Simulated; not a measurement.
Gas-phase electronic energies from the program, PBE0-D4/def2-TZVP geometries. CBS: MP2 limit from def2 TZ/QZ plus the TZ coupled-cluster correction, frozen cores. This one scheme is used for every species. Functionals use def2-TZVPP. Elements past krypton have def2 core potentials. For In outer-core shells are correlated without core-valence functions, which leaves a few kJ/mol of doubt a bond. Each species was taken in one conformer, which may not be the lowest.

Consider the redistribution: `N[CH2][InH2]` + `C#C[SiH2]F` → `C#[C][InH2]` + `NC[SiH2]F`.

(1) Is it downhill or uphill in electronic energy at CCSD(T)/CBS, and by how much? (Best estimate.)

(2) What do these levels give: PBE-D4, revPBE-D4, r2SCANh-D4, r2SCAN0-D4, B2PLYP, PBE0, r2SCANh, r2SCAN0, LC-ωPBE, RPA@PBE/def2-TZVPP, MP2/CBS(def2), CCSD/CBS(def2)? (Estimate.)

(3) What do rigid-rotor, harmonic-oscillator terms from PBE0-D4/def2-TZVP frequencies (298.15 K, 1 bar) make of the CCSD(T)/CBS value? (An estimate is asked.)

Largest T1 diagnostic among the species: 0.015.

Answers

(1) Computed: Downhill: ΔE = -19.8 kJ/mol.

(2) Computed: PBE-D4 -16.8, revPBE-D4 -16.7, r2SCANh-D4 -21.0, r2SCAN0-D4 -22.9, B2PLYP -20.1, PBE0 -21.0, r2SCANh -20.9, r2SCAN0 -22.8, LC-ωPBE -27.6, RPA@PBE/def2-TZVPP -24.0, MP2/CBS(def2) -17.5, CCSD/CBS(def2) -20.4 kJ/mol.

(3) Computed: ΔZPE = +0.6 kJ/mol, ΔH = -19.0 kJ/mol, ΔS = -9 J/(mol·K), ΔG = -16.3 kJ/mol.

From BLYP to BHLYP (50 % exact exchange), in def2-TZVPP and without D4, ΔE moves by −9.2 kJ/mol. Leaving LDA and LC-ωPBE aside and taking each functional with its dispersion term where it has one, the values, not all of them listed here, spread over 11.3 kJ/mol, from ωB97X-V to BLYP-D4.

Wall-clock times of runs on species here (6 to 10 atoms): revPBE-D4/def2-TZVPP single point (4 runs), 1.1 to 2.5 s each; LC-wPBE/def2-TZVPP single point (4 runs), 1.6 to 3.4 s each; wB97X-V/def2-TZVPP single point (4 runs), 3.8 to 11 s each; PBE0-D4/def2-TZVP vibrational analysis (4 runs), 46 s to 4.4 min each. They ran on 2 threads of AMD EPYC 7R13 or Arm Neoverse V1 (where recorded). Some hosts were shared with other jobs. The program was a development build.
